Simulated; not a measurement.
Species: the californium ion Cf59+. Configuration: [Kr] 4d3 (the NIST ground configuration). Calculated with a radial shooting solver on a logarithmic mesh with Libxc functionals: scalar-relativistic Kohn-Sham, LDA (Slater exchange, VWN5 correlation), spin-polarised, spherical densities, finite nucleus; open shells are filled with parallel spins first (spin-orbit coupling, left out, can overturn this in heavy ions); Fermi nuclear charge, rms radius 5.84 fm (estimated from 0.836 A^(1/3) + 0.57 fm).

Radial electron density D(r) = 4 pi r^2 rho(r):

```
   r/bohr * D(r) (the largest magnitude, 194, reaches the edge; | marks zero)
 0.001802 |                *
 0.002309 |                     *
 0.002982 |                          *
 0.003821 |                                *
 0.004897 |                                    *
 0.006326 |                                       *
 0.008106 |                                        *
  0.01039 |                                      *
  0.01342 |                                   *
   0.0172 |                                   *
  0.02204 |                                        *
  0.02846 |                                                *
  0.03648 |                                                      *
  0.04712 |                                                   *
  0.06038 |                                          *
  0.07737 |                                          *
  0.09995 |                                                 *
   0.1281 |                                             *
   0.1641 |                           *
    0.212 |                 *
   0.2717 |                *
   0.3482 |         *
   0.4497 | *
   0.5763 *
   0.7444 *
```

D(r) has 4 maxima, at r = 0.00754, 0.0380, 0.107, 0.239 bohr, and minima at 0.0155, 0.0692, 0.232 bohr, inside which lie 1.81, 10.74, 30.11 electrons.

Time and hardware: the calculation behind this took 0.25 s (wall time) on one thread (processor not recorded).
